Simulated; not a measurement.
The numbers below are computed, except where a source is named.
Db, configuration [Rn] 5f14 6d3 7s2. Level of theory: Dirac Kohn-Sham, relativistic LDA (MacDonald-Vosko exchange, VWN5 correlation), spin-unpolarised, spherical densities, finite nucleus; open shells fill j = l - 1/2 first; Fermi nuclear charge, rms radius 5.96 fm (estimated from 0.836 A^(1/3) + 0.57 fm) (a radial shooting solver on a logarithmic mesh with Libxc functionals).

Normalised radial functions P(r) = r R(r) (large component), r in bohr:

r	6p1/2	5f7/2	6d3/2
0.0007646	0.0208	0.0000	0.0000
0.001236	0.0306	0.0000	0.0001
0.001981	0.0452	0.0000	0.0002
0.003201	0.0683	0.0000	0.0005
0.005132	0.1029	0.0000	0.0015
0.008294	0.1519	0.0001	0.0044
0.0133	0.2030	0.0008	0.0125
0.02132	0.2125	0.0043	0.0335
0.03445	0.0915	0.0210	0.0785
0.05523	-0.1753	0.0834	0.1362
0.08926	-0.2744	0.2618	0.1235
0.1431	0.1753	0.5427	-0.0625
0.2313	0.3265	0.5558	-0.1967
0.3708	-0.4799	-0.1749	0.1086
0.5944	-0.1301	-1.0396	0.2781
0.9606	1.0118	-0.9988	-0.2406
1.54	0.7727	-0.4634	-0.6671
2.489	0.1708	-0.1146	-0.5911
3.99	0.0103	-0.0141	-0.3069
6.448	0.0001	-0.0005	-0.0880
10.34	0.0000	0.0000	-0.0111

6p1/2: eigenvalue -53.765 eV, 4 radial nodes at r = 0.0412, 0.124, 0.285, 0.623 bohr, <r> = 1.23 bohr, 90 % of the charge inside 1.76 bohr. 5f7/2: eigenvalue -21.095 eV, 1 radial node at r = 0.341 bohr, <r> = 0.916 bohr, 90 % of the charge inside 1.43 bohr. 6d3/2: eigenvalue -3.463 eV, 3 radial nodes at r = 0.126, 0.328, 0.802 bohr, <r> = 2.45 bohr, 90 % of the charge inside 3.93 bohr.

Time and hardware: the run behind this took 0.18 s of wall time on one thread (processor not recorded).
